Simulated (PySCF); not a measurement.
## La(II) with different ligands

Computed with PySCF 2.14.0, PBE0, def2-SVP on the ligands, density fitting, scalar-relativistic core potentials, no spin-orbit coupling, vacuum. The metal has lcecp-0-SVP with ECP47. Each complex is relaxed within the symmetry of a template of the same shape. Distances are means of the shortest metal–ligand contacts, charges and spins Mulliken's; removal energies are rigid, with the ligand's formal charge and no counterpoise, so too large; for an anion taken off a cation in vacuum most of it is the attraction of opposite charges, and multiply charged cations can part far more cheaply with an electron moved from ligand to metal. lcecp potentials hold a fixed number of 4f electrons in the core, out of states, spins and gaps. Ligands: NC cyanide bound by N.

```tsv
complex	point group	M–first ligand (Å)	charge on M (e)	removal of one first-named ligand (eV)	strongest infrared band, degenerate modes summed (cm⁻¹)	unstable modes (below −25 cm⁻¹)
[La(CN)3]−	D3h	2.738	0.89	3.45	254	0
[La(OH)3]−	D3h	2.359	0.61	4.50	235	0
[La(CH3)3]−	C3	2.811	0.77	3.44	–	3 (soft)
[La(NH2)3]−	D3h	2.524	0.48	4.18	378	0
```

Q: A further member has point group D3h, M–first ligand (Å) 2.570, charge on M (e) 0.94, removal of one first-named ligand (eV) 3.54, strongest infrared band, degenerate modes summed (cm⁻¹) 2176, unstable modes (below −25 cm⁻¹) 0. Which complex is it?

A: [La(NC)3]−. The answer isn't unique; the calculation gave this one.

Members with unstable modes aren't minima as they stand: saddle points kept by symmetry or, where the modes are soft, flat surfaces and noise. Moved off a saddle point of the template and relaxed again: [La(CH3)3]−, [La(NH2)3]−. One start shape was tried for each, so a minimum needn't be the lowest isomer. Oxidation states forced by the potential, rare, strongly oxidising or of another configuration in reality: [La(CN)3]−, [La(OH)3]−, [La(NC)3]−, [La(CH3)3]−, [La(NH2)3]−.

Cost: 20 timed runs behind this (inputs of 7 to 13 atoms) took 1 s to 4 min of wall time each (median 23 s), on 2 threads of various Arm Neoverse and Intel Xeon processors. The hosts were shared with other jobs, which can slow a run.
